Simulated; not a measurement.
The numbers below are computed, except where a source is named.
Exchange energies: the exact (Fock) value of the Kohn-Sham orbitals and density-functional approximations, as 100 (|E| - |E exact|)/|E exact|, negative where the magnitude is too small. Species: Li [He] 2s1; Rf2+ [Rn] 5f14 7s2; Ba2+ [Xe]; K [Ar] 4s1. Code: a radial shooting solver on a logarithmic mesh with Libxc functionals. Model: non-relativistic Kohn-Sham, r2SCAN, spin-polarised, spherical densities, point nucleus; meta-GGA in the generalised Kohn-Sham scheme. Every spin shell is full or empty, so the densities are truly spherical. Functionals are evaluated on that one density, not self-consistently.

| functional | Li | Rf2+ | Ba2+ | K |
|---|---|---|---|---|
| exact (hartree) | -1.77731 | -527.523 | -188.876 | -32.6688 |
| LDA | -13.58 | -3.36 | -4.68 | -7.52 |
| PBE | -1.21 | -0.31 | -0.45 | -0.56 |
| PW86 | +0.57 | -0.45 | -0.26 | +0.39 |
| OPTX | +0.02 | +2.21 | +1.31 | +0.10 |
| SOGGA | -5.79 | -1.60 | -2.22 | -3.39 |
| B86b | -0.29 | -0.01 | -0.04 | +0.04 |
| revTPSS | +0.31 | -0.87 | -0.95 | -0.56 |
| r2SCAN | +0.13 | -0.23 | -0.14 | +0.01 |
| MS2 | +0.56 | -0.67 | -0.63 | +0.01 |
| Tao-Mo | +0.57 | -0.81 | -0.84 | -0.24 |

Run times: 4 timed runs behind this took 0.19 to 0.51 s of wall time each, on one thread (processor not recorded).
